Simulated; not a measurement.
Program: an electronic-structure code.

Input file:

```yaml
accuracy: low
crystal:
  lattice:
    - [7.806832, 0.0, 0.0]
    - [0.0, 7.806832, 0.0]
    - [0.0, 0.0, 7.806832]
  atoms:
    - { symbol: O, position: [0.7065758, 0.96490556, 0.58937955] }
    - { symbol: H, position: [0.79862019, 0.99935006, 0.50004443] }
    - { symbol: H, position: [0.66934698, 1.07853365, 0.62725102] }
    - { symbol: O, position: [0.77744413, 0.2925958, 1.08634826] }
    - { symbol: H, position: [0.87163101, 0.25235374, 1.15702902] }
    - { symbol: H, position: [0.8160249, 0.2907124, 0.96677866] }
    - { symbol: O, position: [0.24093485, 0.2361569, 0.53974036] }
    - { symbol: H, position: [0.17031271, 0.26010411, 0.63655602] }
    - { symbol: H, position: [0.17853038, 0.16417512, 0.45813879] }
    - { symbol: O, position: [0.62008234, 0.62644843, -0.00664839] }
    - { symbol: H, position: [0.69250698, 0.53416749, 0.03297769] }
    - { symbol: H, position: [0.66682556, 0.65052216, -0.12383551] }
    - { symbol: O, position: [0.63350945, 0.65566391, 0.5059228] }
    - { symbol: H, position: [0.65855043, 0.77171477, 0.54893242] }
    - { symbol: H, position: [0.742398, 0.59491809, 0.5160805] }
    - { symbol: O, position: [0.12228375, 0.64907796, 1.02165389] }
    - { symbol: H, position: [0.15011686, 0.74176255, 0.93769514] }
    - { symbol: H, position: [0.08873619, 0.55447997, 0.93925278] }
    - { symbol: O, position: [0.41154563, 0.18485108, 0.14985874] }
    - { symbol: H, position: [0.37343095, 0.24753871, 0.24806753] }
    - { symbol: H, position: [0.53694428, 0.20928554, 0.1543093] }
    - { symbol: O, position: [0.43344827, 0.85321075, 0.17292063] }
    - { symbol: H, position: [0.42987049, 0.97886032, 0.15162099] }
    - { symbol: H, position: [0.52071999, 0.78177903, 0.1070309] }
    - { symbol: O, position: [0.19615132, 0.95909111, 0.83863728] }
    - { symbol: H, position: [0.23014365, 0.95789946, 0.71592541] }
    - { symbol: H, position: [0.09003408, 1.02685509, 0.85172744] }
    - { symbol: O, position: [0.32520144, 0.53862493, 0.41568476] }
    - { symbol: H, position: [0.44497849, 0.56457645, 0.4654405] }
    - { symbol: H, position: [0.28837677, 0.42223394, 0.46364721] }
    - { symbol: Mg, position: [0.2417345, 0.70726567, 0.24630019] }
    - { symbol: Cl, position: [1.04806401, -0.07308221, 0.33657752] }
    - { symbol: Cl, position: [0.94542099, 0.4094487, 0.75316235] }
basis:
  ecutwfc: 420.0
kpoints:
  mp_grid: { grid: [1, 1, 1] }
hamiltonian:
  xc: pbe
  dispersion: d3bj
scf:
  occupations: { method: fermi_dirac, width: 0.02 }
  lower_state_search: "off"
  max_iter: 76
md:
  timestep: 0.5
  n_steps: 25
  ensemble: NVE
  temperature: 300.0
  initial_velocities: maxwell_boltzmann
  seed: 547094
  friction: 0.05
```

Launched with:

```bash
$ dft run input.yaml --threads 1 --pin off --max-ram 3072MiB --backend cpu --events-out ev --progress --plain --runs-dir out
```

Question: Does this input run?

Answer: The program refused the input.

```
Error: YAML parse error: error: line 55 column 13: unknown variant `NVE`, expected one of nve, nve_milne, nvt_langevin, nvt_nose_hoover, npt_langevin
  --> <input>:55:13
   |
53 |   timestep: 0.5
54 |   n_steps: 25
55 |   ensemble: NVE
   |             ^ unknown variant `NVE`, expected one of nve, nve_milne, nvt_langevin, nvt_nose_hoover, npt_langevin
56 |   temperature: 300.0
57 |   initial_velocities: maxwell_boltzmann
```

The PBE-D3(BJ) dynamics run behind this (33 atoms in its input) lasted 0.02 s of wall time on one thread of Arm Neoverse V1. The host was shared, and the program was a development build.
